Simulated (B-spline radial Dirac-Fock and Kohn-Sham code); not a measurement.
The M5-N67N67 Auger spectrum of Cf¹³⁺

System: Cf¹³⁺, [Xe] 4f14 5d10 5f3 6s2 6p2.

These are calculated numbers from a radial atomic solver; the model is relaxed Dirac-Fock hole states (ΔSCF) with Breit and QED corrections and a finite nucleus. The two-hole levels come from diagonalising the Coulomb interaction among the jj configurations; intensities are independent-particle Coulomb rates. Kinetic energies are from the vacuum level. No correlation. Open outer shells are spectators and are not coupled to the holes.

| kinetic energy (eV) | J | leading jj holes (weight) | leading LS term (weight) | intensity (%) |
| --- | --- | --- | --- | --- |
| 2851.8 | 0 | N6N6 (0.95) | ¹S0 (0.65) | 0.2 |
| 2865.3 | 2 | N6N6 (0.95) | ¹D2 (0.47) | 1.0 |
| 2870.9 | 4 | N6N6 (0.99) | ³H4 (0.68) | 0.7 |
| 2876.3 | 1 | N6N7 (1.00) | ³P1 (1.00) | 0.3 |
| 2878.1 | 6 | N6N7 (0.98) | ¹I6 (0.95) | 42.5 |
| 2879.9 | 2 | N6N7 (0.92) | ³P2 (0.58) | 1.4 |
| 2885.5 | 3 | N6N7 (1.00) | ³F3 (1.00) | 2.8 |
| 2885.7 | 0 | N7N7 (0.95) | ³P0 (0.65) | 0.5 |
| 2885.9 | 4 | N6N7 (0.99) | ³F4 (0.36) | 6.6 |
| 2888.0 | 5 | N6N7 (1.00) | ³H5 (1.00) | 9.3 |
| 2895.5 | 2 | N7N7 (0.97) | ¹D2 (0.53) | 3.5 |
| 2901.6 | 4 | N7N7 (1.00) | ³F4 (0.60) | 9.2 |
| 2903.2 | 6 | N7N7 (0.98) | ³H6 (0.95) | 22.0 |

The strongest line, by its leading LS label ¹I6, lies at 2878.1 eV. The mean weight of the leading component is 0.98 in jj and 0.72 in LS coupling, so jj labels describe these levels better.
